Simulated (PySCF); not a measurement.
Level of theory: PBE-D3(BJ)/def2-TZVP // PBE0-D3(BJ)/def2-SVP (PySCF 2.14.0). All species are isolated molecules in the gas phase. One relaxed conformer stands for a flexible species; it need not be the lowest. Excitations are Tamm–Dancoff values on a coarser integration grid. The basis has no diffuse functions, so Rydberg states are missing or too high.

Reference species: [Al(CH3)3(H2S)] (neutral, multiplicity 1).

```yaml
S1 excitation (TDA): 4.38 eV
LUMO: -1.46 eV
```

Changed species: [Al(CH3)3(NH3)] (adduct with NH3; the reference has adduct with H2S).

### Question
Give the shifts of the S1 excitation (TDA) and LUMO.

### Answer
the S1 excitation (TDA) increases by 0.21 eV, to 4.59 eV; the LUMO increases by 0.52 eV, to -0.94 eV.
